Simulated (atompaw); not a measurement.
**Pb: PAW (atompaw) pseudisation with PBE, scalar-relativistic reference atom.**

Pb (Z = 82), PAW, made with atompaw 4.2.0.5 (PBE, scalar-relativistic). Core [Xe] 4f14 5d10, reference 6s2 6p1.5 (charge +0.5). Waves: 6s (bound): rc 2.95 bohr; 6s channel at -0.7 Ry: rc 2.95 bohr; 6p (bound): rc 2.95 bohr; 6p channel at 1.6 Ry: rc 2.95 bohr; 6d channel at 0.35 Ry: rc 2.95 bohr; 6d channel at 2.5 Ry: rc 2.80 bohr. Local part: troulliermartins scheme with l = 3 at 0 Ry, radius 1.96 bohr. Core correction: smooth core density matched at 2.20 bohr. Augmentation charge: sinc compensation charge, radius 2.35 bohr; PAW radius 2.95 bohr; waves and projectors: custom rrkj gramschmidtortho.

All-electron outer shells of the reference configuration (PBE, scalar-relativistic, ld1.x):

```json
{"shell": "5d", "level (eV)": "-24.81", "outermost node (bohr)": "0.52", "outermost maximum (bohr)": "1.07"}
{"shell": "6s", "level (eV)": "-15.47", "outermost node (bohr)": "1.01", "outermost maximum (bohr)": "1.95"}
{"shell": "6p", "level (eV)": "-6.53", "outermost node (bohr)": "1.18", "outermost maximum (bohr)": "2.57"}
```

Question: Does the generator finish with these settings?

Answer: Yes, a potential is produced.

Question: Estimate the cutoffs (Ry, on a coarse ladder) from which the occupation-weighted sum of valence levels, in a spherical-Bessel basis at the reference potential, stays within 10 and 1 mRy of its value at 400 Ry.

Answer: 6 Ry and 8 Ry.

Question: What does a ghost test show?

Answer: Ghost state, extra bound levels that the all-electron valence spectrum of the same l lacks: s at -125.5 eV. A true bound ghost makes a file unfit for plane-wave use. The logarithmic derivative shows an extra or strongly shifted pseudo pole above the reference energy (p near 0.50 Ry, d near 1.44 Ry).

Question: Is the overlap operator S = 1 + Σ q|β⟩⟨β| positive definite (Bessel basis up to 400 Ry)?

Answer: Yes: its lowest eigenvalue is 0.09 (s channel).

The atompaw run behind this took 8.5 s of wall time on one thread (processor not recorded).
